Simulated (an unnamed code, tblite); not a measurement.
Removing an electron: BeEt2(NCMe)2 (C₈H₁₆BeN₂). The state is a singlet with charge 0. Geometry: PBE-D4/def2-SVP. The unnamed code, gas phase; energy differences of separate SCF runs; the oxidised species was run as a doublet alone.

Cartesian coordinates in Å:
```
Be 0.601 -0.113 -0.207
C 0.825 -0.890 -1.800
C -0.432 -1.247 -2.597
H 1.441 -1.806 -1.634
H 1.477 -0.214 -2.404
H -0.235 -1.732 -3.584
H -1.093 -1.947 -2.036
H -1.055 -0.349 -2.813
C 1.968 0.366 0.841
C 1.635 1.020 2.184
H 2.619 1.045 0.240
H 2.587 -0.548 1.008
H 2.524 1.301 2.798
H 1.043 1.955 2.055
H 1.014 0.354 2.827
N -0.443 -1.160 0.742
C -0.926 -2.026 1.362
C -1.507 -3.113 2.128
H -2.513 -3.370 1.739
H -1.599 -2.833 3.197
H -0.862 -4.012 2.054
N -0.390 1.317 -0.457
C -0.831 2.356 -0.759
C -1.360 3.652 -1.144
H -1.908 4.115 -0.299
H -2.051 3.552 -2.005
H -0.530 4.327 -1.435
```

The xTB rows come from tblite.

(1) Estimate orbital energies and vertical ionisation energies at: GFN1-xTB; GFN2-xTB; PBE-D4/def2-TZVP; PBE0-D4/def2-TZVP; BHLYP-D4/def2-TZVP.

## Answers

(1) 
```csv
level,−HOMO (eV),vertical IE (eV),−LUMO (eV),HOMO–LUMO gap (eV)
GFN1-xTB,9.50,11.99,7.13,2.37
GFN2-xTB,7.96,10.49,6.30,1.66
PBE-D4/def2-TZVP,3.96,6.41,1.20,2.76
PBE0-D4/def2-TZVP,4.98,6.57,0.21,4.77
BHLYP-D4/def2-TZVP,6.01,6.65,-0.60,6.60
```

Relaxing the oxidised species (PBE-D4/def2-SVP) changes its energy by -0.60 eV at PBE-D4/def2-TZVP, so the adiabatic ionisation energy to this nearest minimum is 5.81 eV. At PBE0-D4/def2-TZVP it is 5.86 eV.   Raw xTB energy differences between charge states are shifted by several eV; the methods need an empirical correction for them.

Wall-clock times with 27 atoms in the input: PBE-D4/def2-TZVP single point in the unnamed code (3 runs), 5 to 9 s each on 6 threads; PBE0-D4/def2-TZVP single point in the unnamed code (2 runs), 18 to 28 s each on 6 threads; BHLYP-D4/def2-TZVP single point in the unnamed code (2 runs), 9 to 92 s each on 6 threads. They ran on Intel Xeon at 2.7 GHz. Each time covers all that its run computed. The hosts were shared, and the unnamed code was a development build.
